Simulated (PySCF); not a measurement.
How a change of structure moves an absorption spectrum

Level of theory: TDDFT wB97X-D/def2-SVPD, vertical, gas phase, core orbitals frozen in the response, def2 core potentials past Kr (PySCF). Geometries: PBE0-D3(BJ)/def2-SVP; one conformer of each isolated species. Triplets are in the Tamm–Dancoff approximation. Atoms past krypton carry core potentials; spin–orbit coupling is left out.

Parent: Ga(NH3)Me3, `[CH3][Ga]([CH3])([CH3])<-[NH3]`, with lowest singlet excitation energy 6.17 eV, HOMO energy -8.61 eV, LUMO energy 1.21 eV, HOMO–LUMO gap 9.81 eV, lowest triplet energy 6.08 eV. Its spectrum: 201 nm (f 0.035); 201 nm (f 0.037); 175 nm (f 0.112 summed over 2 states); 166 nm (f 0.038); 162 nm (f 0.000).

(1) Order the derivatives by their lowest singlet excitation, lowest first, with the shift from the parent.
A. donor: NH3 to TeMe2: `C[Te](C)->[Ga]([CH3])([CH3])[CH3]`
B. donor: NH3 to AsH3: `[CH3][Ga]([CH3])([CH3])<-[AsH3]`
C. donor: NH3 to NCMe: `CC#[N]->[Ga]([CH3])([CH3])[CH3]`
D. donor: NH3 to CNMe: `C[N+]#[C-]->[Ga]([CH3])([CH3])[CH3]`

(1) A (shift -1.80 eV), D (shift -0.64 eV), C (shift -0.03 eV), B (shift +0.42 eV).

```json
{"change": "donor: NH3 to TeMe2", "SMILES": "C[Te](C)->[Ga]([CH3])([CH3])[CH3]", "Δ S1 (eV)": "-1.80", "Δ HOMO (eV)": "+0.24", "Δ LUMO (eV)": "-0.58", "Δ gap (eV)": "-0.82", "Δ T1 (eV)": "-2.11"}
{"change": "donor: NH3 to NCMe", "SMILES": "CC#[N]->[Ga]([CH3])([CH3])[CH3]", "Δ S1 (eV)": "-0.03", "Δ HOMO (eV)": "+0.22", "Δ LUMO (eV)": "+0.18", "Δ gap (eV)": "-0.04", "Δ T1 (eV)": "-0.15"}
{"change": "donor: NH3 to CNMe", "SMILES": "C[N+]#[C-]->[Ga]([CH3])([CH3])[CH3]", "Δ S1 (eV)": "-0.64", "Δ HOMO (eV)": "+0.19", "Δ LUMO (eV)": "-0.07", "Δ gap (eV)": "-0.26", "Δ T1 (eV)": "-0.73"}
{"change": "donor: NH3 to AsH3", "SMILES": "[CH3][Ga]([CH3])([CH3])<-[AsH3]", "Δ S1 (eV)": "+0.42", "Δ HOMO (eV)": "-0.33", "Δ LUMO (eV)": "+0.15", "Δ gap (eV)": "+0.48", "Δ T1 (eV)": "+0.19"}
```

S1 falls most with donor: NH3 to TeMe2 (-1.80 eV), and it rises most with donor: NH3 to AsH3 (+0.42 eV). S1 is simply the lowest singlet of each species and needn't be the same kind of state throughout. Over these 4 changes the shifts of S1 and of the HOMO–LUMO gap correlate with r = 0.98.


Cost: 5 timed runs behind this (TDDFT wB97X-D/def2-SVPD; inputs of 17 to 22 atoms) needed 43 s to 4 min of wall time each (median 1.7 min), on one thread of various AMD EPYC, Arm Neoverse and Intel Xeon processors. The hosts were shared with other jobs, which can slow a run.
